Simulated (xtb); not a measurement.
dimethylacetylene (C4H6), singlet, from a rough starting geometry.

Input for xtb:
```
$ xtb mol.xyz --gfn 2 --opt vtight --json

# file mol.xyz
10

C      0.03388184    -0.01465787     2.05332902
C     -0.00832036     0.02141150     0.63883099
C      0.00343490     0.02694548    -0.62026847
C     -0.04412100    -0.03097083    -2.11128952
H     -0.04010630     1.02579255     2.45327376
H     -0.84981877    -0.49745052     2.45211307
H      0.87481954    -0.50207877     2.51334899
H      0.00327364     1.01063442    -2.44154418
H      0.88104552    -0.47423091    -2.48372727
H     -0.89397638    -0.56597059    -2.48818457
```

Task: Estimate the HOMO-LUMO gap that GFN2-xTB (xtb) returns for this input.

Result: 6.92 eV

Task: Estimate the total energy at the end of the optimisation that GFN2-xTB returns for this input.

Result: -11.5575 Eh

Task: Estimate the dipole moment that GFN2-xTB returns for this input.

Result: 0.00 D
